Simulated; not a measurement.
`C=[CH][Ga]([F])[F]` + `N#[C][GaH][F]` → `N#[C][Ga]([F])[F]` + `C=[CH][GaH][F]`  (redistribution)

Isolated molecules relaxed with PBE0-D4/def2-TZVP; ΔE leaves out vibrations. CBS: MP2 limit from def2 TZ/QZ plus the TZ coupled-cluster correction, frozen cores. DFT in def2-TZVPP. B3LYP here is the variant with VWN-RPA as its local correlation; programs differ in this. For Ga outer-core shells are correlated without core-valence functions, which leaves a few kJ/mol of doubt a bond. Scalar relativity is left out up to krypton. One conformer a species, not always the lowest.

| level | ΔE (kJ/mol) |
| --- | --- |
| CAM-B3LYP-D4 | 25.2 |
| BLYP | 24.7 |
| r2SCAN | 24.0 |
| B3LYP | 24.9 |
| BHLYP | 24.9 |
| CCSD/def2-SVP | 20.6 |
| CCSD(T)/def2-SVP | 20.1 |
| CCSD(T)/def2-TZVPP | 21.2 |

(1) What does CCSD(T)/CBS give? (Best estimate.)

Largest T1 diagnostic among the species: 0.015.

Results:

(1) Computed: +24.1 kJ/mol. The listed levels differ from it by 1.1, 0.6, -0.1, 0.8, 0.8, -3.5, -4.0, -2.9 kJ/mol.

At CCSD(T), def2-SVP lies −4.0 kJ/mol from the extrapolated value and def2-TZVPP −2.9 kJ/mol. Leaving LDA and LC-ωPBE aside and taking each functional with its dispersion term where it has one, the values, not all of them listed here, spread over 3.4 kJ/mol, from B97M-V to CAM-B3LYP-D4.

CCSD(T)/CBS has its own doubt, a few kJ/mol and more with outer-core shells, so smaller differences from it don't rank the levels.

Wall-clock times of runs on species here (5 to 8 atoms): LC-wPBE/def2-TZVPP single point (3 runs), 1.2 to 2.9 s each on 2 to 4 threads; PBE0-D4/def2-TZVP vibrational analysis (4 runs), 21 to 62 s each on 2 to 4 threads, plus one NVIDIA H100 GPU for one of the runs. They ran on AMD EPYC 7R13 or Intel Xeon 6975P-C (where recorded). Some hosts and some GPUs were shared, and the program was a development build.
